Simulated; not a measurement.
Cost and result for the atomization energy of `C[SiH2][O][GeH2][CH3]` (15 atoms, 14 bonds).

```xyz
15

C    -0.433   -2.004    0.778
Si   -1.094   -0.396    1.455
O    -0.265    0.892    0.883
Ge   -0.051    1.582   -0.744
C     1.644    0.938   -1.439
H     0.626   -2.125    1.019
H    -0.977   -2.850    1.206
H    -0.545   -2.052   -0.309
H    -2.538   -0.282    1.093
H    -0.973   -0.378    2.937
H    -0.067    3.108   -0.555
H    -1.242    1.127   -1.613
H     1.619   -0.148   -1.537
H     1.847    1.376   -2.418
H     2.449    1.212   -0.756
```

Total charge 0; spin multiplicity 1. Correlated methods include outer-core shells of Ge, which these sets cover unevenly. Scalar relativity is left out up to krypton. The geometry is a stationary point of PBE0-D4/def2-TZVP. It is one conformer, not always the lowest. Program: an electronic-structure code. All runs use 2 threads of an AMD EPYC 7R13 on a shared host and a share of an NVIDIA H100 80 GB. Times are those of one run each, without the atoms' runs, and a repeat can differ threefold. Electronic energies, without spin–orbit coupling; frozen cores. CCSD(T)/CBS adds CCSD(T) − MP2 in def2-TZVPP to the MP2 limit, and its time is that of the two runs behind it. T1 = 0.011. With those shells the extrapolation isn't a true limit. B3LYP takes the VWN-RPA correlation (the form of Gaussian; ORCA's B3LYP/G).

CCSD(T)/CBS is a level of theory with its own doubt, some kJ/mol a heavy atom from the limit and from the frozen cores, so smaller differences don't rank the functionals.

| level | functions | wall time |
| --- | --- | --- |
| B3LYP-D4/def2-TZVPP (with forces) | 323 | 5.5 s |
| PBE0-D4/def2-TZVPP | 323 | 6 s |
| B2PLYP/def2-TZVPP | 323 | 6.5 s |
| PBE-D4/def2-TZVPP (with forces) | 323 | 8 s |
| ωB97X-V/def2-TZVPP | 323 | 8.5 s |
| ωB97M-V/def2-TZVPP (with forces) | 323 | 9.5 s |
| r2SCAN-D4/def2-TZVPP (with forces) | 323 | 11 s |
| MP2/def2-QZVPP | 630 | 11 s |
| CCSD(T)/def2-TZVPP | 323 | 18 s |
| CCSD(T)/CBS(def2) | – | 28 s |

Problem. What atomization energy does each give, and how far from CCSD(T)/CBS? (Estimate.)

Solution. Computed: 
```
                             level  atomization (kJ/mol)  difference from CCSD(T)/CBS  per bond
 B3LYP-D4/def2-TZVPP (with forces)                5270.6                        -31.0      -2.2
                PBE0-D4/def2-TZVPP                5245.7                        -55.9      -4.0
                 B2PLYP/def2-TZVPP                5224.3                        -77.3      -5.5
   PBE-D4/def2-TZVPP (with forces)                5287.5                        -14.1      -1.0
                ωB97X-V/def2-TZVPP                5305.6                          4.0       0.3
  ωB97M-V/def2-TZVPP (with forces)                5282.9                        -18.7      -1.3
r2SCAN-D4/def2-TZVPP (with forces)                5288.2                        -13.4      -1.0
                    MP2/def2-QZVPP                5279.9                        -21.7      -1.5
                CCSD(T)/def2-TZVPP                5189.2                       -112.4      -8.0
                 CCSD(T)/CBS(def2)                5301.6                          0.0       0.0
```

The D4 term adds +50.3 kJ/mol with B3LYP and +27.0 kJ/mol with PBE0; it sums over pairs of atoms, weighted by their polarisabilities, and B3LYP, whose exchange is more repulsive, gets the larger term. From PBE to PBE0 (25 % exact exchange), in def2-TZVPP and without D4, the atomization energy moves by −37.3 kJ/mol: exact exchange takes away binding that semilocal exchange gives to molecules. In def2-TZVPP, CCSD(T) changes the Hartree–Fock value by +1206.8 kJ/mol (the triples alone add +56.3 kJ/mol) and MP2 changes it by +1230.8 kJ/mol; breaking electron pairs costs correlation energy, which Hartree–Fock lacks.

For some Ge, Se and Sn compounds the MP2-based and the directly extrapolated limit differ by 10 to 25 kJ/mol.
